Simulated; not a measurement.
Consider the cleavage of the Si–Si bond: `C=C=C[SiH2][SiH3]` + `N=C(O)F` → `N=C(F)O[SiH3]` + `C=C=C[SiH3]`.

Isolated molecules relaxed with PBE0-D4/def2-TZVP; ΔE leaves out vibrations. CCSD(T)/CBS is the MP2 limit (def2-TZVPP, def2-QZVPP) plus CCSD(T) − MP2 in def2-TZVPP, frozen cores. DFT in def2-TZVPP. Each species was taken in one conformer, which may not be the lowest.

CCSD(T)/CBS gives -15.2 kcal/mol.

Question: Another level gave -15.6 kcal/mol. Which?
A. r2SCAN-D4/def2-TZVPP
B. PBE/def2-TZVPP
C. CCSD/def2-TZVPP
D. ωB97X-V/def2-TZVPP

Answer: C. CCSD/def2-TZVPP -15.6, PBE -9.1, ωB97X-V -14.4, r2SCAN-D4 -12.9 kcal/mol.

Largest T1 diagnostic among the species: 0.013.

In def2-TZVPP, CCSD(T) changes the Hartree–Fock value by +4.9 kcal/mol (the triples alone add +0.6 kcal/mol) and MP2 changes it by +3.4 kcal/mol. From PBE to PBE0 (25 % exact exchange), in def2-TZVPP and without D4, ΔE moves by −1.4 kcal/mol.

CCSD(T)/CBS has its own doubt, a few kJ/mol and more with outer-core shells, so smaller differences from it don't rank the levels.

Wall times of runs on species here (6 to 13 atoms): PBE0-D4/def2-TZVPP single point (4 runs), 1.2 to 7.5 s each on 2 to 4 threads; PBE0-D4/def2-TZVP vibrational analysis (3 runs), 36 s to 3.4 min each on 2 threads. They ran on various Arm Neoverse and Intel Xeon processors. The hosts were shared, and the program was a development build.
